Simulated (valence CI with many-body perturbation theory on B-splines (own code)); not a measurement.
Values are calculated unless marked as measured or tabulated.
No29+: magnetic and hyperfine properties of the levels

Method: configuration interaction combined with many-body perturbation theory (CI+MBPT): five valence electrons over a frozen Dirac-Fock core [Xe] 4f14, a basis of 7 s, 7 p, 8 d, 6 f, 4 g, 1 h functions for each j, with the one-electron correlation potential Σ1, the two-electron term Σ2, the three-electron term Σ3, Breit, model QED; selected CI, second order for the rest (own B-spline code, finite nucleus).

No measured spectrum was set against this ion. As an estimate, large intervals hold to a few tenths of a per cent, small ones and those within an open d or f shell to about a per cent. Only levels of the ground parity were solved; by the run's estimate the other parity begins above the list, which can be wrong where configurations are misplaced.

A/g_I is the dipole constant over the nuclear g factor μ/I (μ in nuclear magnetons, uniformly magnetised nucleus), B/Q the quadrupole constant per barn. Both hold the static response of the core; the bare values leave it out. Large factors of s and p1/2 electrons are usually good to 5 to 10 %; those of open d and f shells near neutrality can be off by tens of per cent, and small factors of p3/2, d and f electrons come from cancelling terms and can be off by a factor of two or in sign, in half-filled shells by more. B is blank for J = 1/2, where it vanishes, and for nearly pure S terms. Energies count from the lowest level.

Levels are named by their leading jj configuration (3d3/2^4 stands for four electrons in 3d with j = 3/2), which in mixed levels can hold well under half, so a name can repeat and another be missing. Letters in brackets count levels of one name in rising energy.

| Level | E (cm⁻¹) | g | A/g_I (MHz) | A/g_I bare | B/Q (MHz/b) | B/Q bare |
| --- | --- | --- | --- | --- | --- | --- |
| (5d3/2^4 5d5/2) J=5/2 | 0 | 1.275 | 4910 | 7460 | 16500 | 14600 |
| (5d3/2^3 5d5/2^2) J=5/2 [a] | 141430 | 1.342 | 1310 | 4010 | 5400 | 4640 |
| (5d3/2^3 5d5/2^2) J=7/2 [a] | 166930 | 1.174 | 7050 | 8600 | 20900 | 19000 |
| (5d3/2^3 5d5/2^2) J=3/2 [a] | 170070 | 1.150 | 9740 | 11600 | 15600 | 14200 |
| (5d3/2^3 5d5/2^2) J=11/2 | 173290 | 1.104 | 10400 | 11700 | -3180 | -3460 |
| (5d3/2^3 5d5/2^2) J=9/2 | 182390 | 1.138 | 8840 | 10300 | 19200 | 17400 |
| (5d3/2^3 5d5/2^2) J=5/2 [b] | 189300 | 1.130 | 9370 | 10800 | -1270 | -1030 |
| (5d3/2^3 5d5/2^2) J=1/2 | 196470 | 1.758 | -12200 | -6510 |  |  |
| (5d3/2^3 5d5/2^2) J=7/2 [b] | 198620 | 1.068 | 11900 | 13000 | -23000 | -20900 |
| (5d3/2^3 5d5/2^2) J=3/2 [b] | 234980 | 0.801 | 21300 | 20700 | -21100 | -19300 |
| (5d3/2^2 5d5/2^3) J=5/2 [a] | 306470 | 1.328 | 355 | 2640 | 915 | 837 |
| (5d3/2^2 5d5/2^3) J=7/2 [a] | 325520 | 1.216 | 5580 | 7420 | -571 | -525 |
| (5d3/2^2 5d5/2^3) J=11/2 | 329760 | 1.097 | 10200 | 11300 | 221 | 219 |
| (5d3/2^2 5d5/2^3) J=9/2 [a] | 332510 | 1.148 | 8250 | 9690 | -1750 | -1600 |
| (5d3/2^2 5d5/2^3) J=1/2 [a] | 339010 | 0.453 | 36400 | 34100 |  |  |
| (5d3/2^2 5d5/2^3) J=13/2 | 343460 | 1.074 | 11200 | 12300 | -31.6 | -5.38 |
| (5d3/2^2 5d5/2^3) J=3/2 [a] | 344660 | 1.170 | 7790 | 9450 | 57.9 | -11.3 |
| (5d3/2^2 5d5/2^3) J=5/2 [b] | 346250 | 1.020 | 13200 | 13900 | -1920 | -1670 |
| (5d3/2^2 5d5/2^3) J=9/2 [b] | 360540 | 1.110 | 9780 | 11000 | 546 | 512 |
| (5d3/2^2 5d5/2^3) J=7/2 [b] | 364060 | 0.990 | 14600 | 15200 | -627 | -533 |
| (5d3/2^2 5d5/2^3) J=5/2 [c] | 366450 | 1.056 | 11800 | 12700 | 1520 | 1310 |
| (5d3/2^2 5d5/2^3) J=3/2 [b] | 367460 | 0.867 | 19100 | 19000 | 1510 | 1440 |
| (5d3/2^2 5d5/2^3) J=1/2 [b] | 379860 | 1.758 | -14500 | -9360 |  |  |
| (5d3/2^2 5d5/2^3) J=7/2 [c] | 382570 | 1.037 | 12800 | 13700 | 404 | 341 |
| (5d3/2^2 5d5/2^3) J=9/2 [c] | 400210 | 1.106 | 9930 | 11100 | 4780 | 4480 |
| (5d3/2^2 5d5/2^3) J=3/2 [c] | 427940 | 1.187 | 6900 | 8630 | -3910 | -3600 |
| (5d3/2^2 5d5/2^3) J=5/2 [d] | 437860 | 1.187 | 6900 | 8610 | 3560 | 3350 |
| (5d3/2 5d5/2^4) J=5/2 [a] | 495340 | 1.249 | 3060 | 4800 | -6550 | -5740 |
| (5d3/2 5d5/2^4) J=7/2 [a] | 515270 | 1.189 | 6700 | 8390 | -22700 | -20700 |
| (5d3/2 5d5/2^4) J=3/2 [a] | 520180 | 1.012 | 12200 | 12500 | -16200 | -14700 |
| (5d3/2 5d5/2^4) J=11/2 | 521960 | 1.077 | 10900 | 11900 | 2950 | 3270 |
| (5d3/2 5d5/2^4) J=9/2 | 533870 | 1.120 | 9200 | 10400 | -22700 | -20600 |
| (5d3/2 5d5/2^4) J=5/2 [b] | 542880 | 1.114 | 9470 | 10700 | 3360 | 3020 |
| (5d3/2 5d5/2^4) J=7/2 [b] | 549230 | 1.021 | 12800 | 13500 | 25600 | 23400 |
| (5d3/2 5d5/2^4) J=1/2 | 561470 | 1.356 | -5650 | -4350 |  |  |
| (5d3/2 5d5/2^4) J=3/2 [b] | 597180 | 0.860 | 20500 | 20400 | 24100 | 22100 |
| (5d5/2^5) J=5/2 | 701810 | 1.162 | 6870 | 8190 | -21600 | -19500 |

Time and hardware: the run behind this needed 5.7 min (wall time) on one thread of Arm Neoverse V1. The host was shared with other jobs.
